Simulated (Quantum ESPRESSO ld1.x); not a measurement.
Species: Am XXI. Configuration: [Xe] 4f14 5d7 (the NIST ground configuration). Calculated with ld1.x of Quantum ESPRESSO 7.5: scalar-relativistic Kohn-Sham, LDA (Slater exchange, VWN5 correlation), spin-polarised, spherical densities, point nucleus; open shells are filled with parallel spins first.

Normalised radial functions P(r) = r R(r), r in bohr:

r	5s down
0.0006879	0.1378
0.001026	0.1763
0.001531	0.2207
0.002302	0.2678
0.003435	0.3059
0.005124	0.3171
0.007644	0.2714
0.0114	0.1339
0.01701	-0.1071
0.02538	-0.3781
0.03786	-0.4607
0.05648	-0.0994
0.08426	0.5315
0.1257	0.5110
0.1875	-0.5389
0.2797	-0.7992
0.4173	0.7617
0.6226	1.5583
0.9288	0.6832
1.386	0.0787
2.067	0.0015

5s down: eigenvalue -761.01 eV, 4 radial nodes at r = 0.0145, 0.0602, 0.156, 0.353 bohr, <r> = 0.609 bohr, 90 % of the charge inside 0.855 bohr.

The calculation behind this took 0.97 s of wall time on one thread (processor not recorded).
